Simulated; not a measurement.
Reactions of B₂H₆OSi (`BOB[SiH3]`).

Gas-phase electronic energies from the program, PBE0-D4/def2-TZVP geometries. CBS: MP2 limit from def2 TZ/QZ plus the TZ coupled-cluster correction, frozen cores. This one scheme is used for every species. DFT in def2-TZVPP. B3LYP here is the variant with VWN-RPA as its local correlation; programs differ in this. For Br outer-core shells are correlated without core-valence functions, which leaves a few kJ/mol of doubt a bond. Scalar relativity is left out up to krypton. One conformer a species, not always the lowest.

| reaction | MP2/CBS(def2) (kJ/mol) | PBE0-D4 (kJ/mol) | ωB97M-V (kJ/mol) | B3LYP-D4 (kJ/mol) |
| --- | --- | --- | --- | --- |
| `BOB[SiH3]` + `OCS` → `[SiH3]BOCS` + `BO` | -48 | -51 | -50 | -52 |
| `BOB[SiH3]` + `C=C=C(N)F` → `C=C=C(F)N[SiH3]` + `BOB` | -86 | -62 | -76 | -74 |
| `BOB[SiH3]` + `[SiH3]C1=CN1` → `[SiH3]C1=CN1[SiH3]` + `BOB` | -63 | -39 | -51 | -53 |
| `BOB[SiH3]` + H₂O → `OB[SiH3]` + `BO` | -31 | -40 | -40 | -38 |
| `BOB[SiH3]` + `FCS` → `FCS[SiH3]` + `BOB` | -88 | -72 | -78 | -75 |
| `BOB[SiH3]` + `C=C(N)Br` → `C=C(Br)N[SiH3]` + `BOB` | -87 | -63 | -76 | -74 |
| `BOB[SiH3]` + `BC(C)F` → `BC(B)(C)F` + `OB[SiH3]` | 100 | 86 | 97 | 110 |
| `BOB[SiH3]` + `N=CO` → `BOC=N` + `OB[SiH3]` | -3 | -4 | -5 | -5 |
| `BOB[SiH3]` + `C[SiH2]O` → `C[SiH2]OB[SiH3]` + `BO` | -32 | -38 | -36 | -38 |
| `BOB[SiH3]` + `B[SiH2]O` → `B[SiH](B)O` + `OB[SiH3]` | 133 | 115 | 128 | 126 |

(1) Give the CCSD(T)/CBS values in the same order. (Estimate.)

Largest T1 diagnostic: 0.015, for `BOC=N`.

## Answers

(1) The calculation gave: -48, -75, -50, -32, -77, -76, 105, -4, -34, 126 kJ/mol.

Wall-clock times of runs on species here (3 to 14 atoms): PBE0-D4/def2-TZVPP single point (23 runs), 0.2 to 5.5 s each; B97M-V/def2-TZVPP single point (18 runs), 0.55 to 19 s each; PBE0-D4/def2-TZVP relaxation (23 runs), 0.8 to 86 s each; PBE0-D4/def2-TZVP vibrational analysis (18 runs), 0.8 s to 3.1 min each. They ran on 2 to 4 threads of various Arm Neoverse and Intel Xeon processors (where recorded). Some hosts were shared, so the times are rough. The program was a development build.
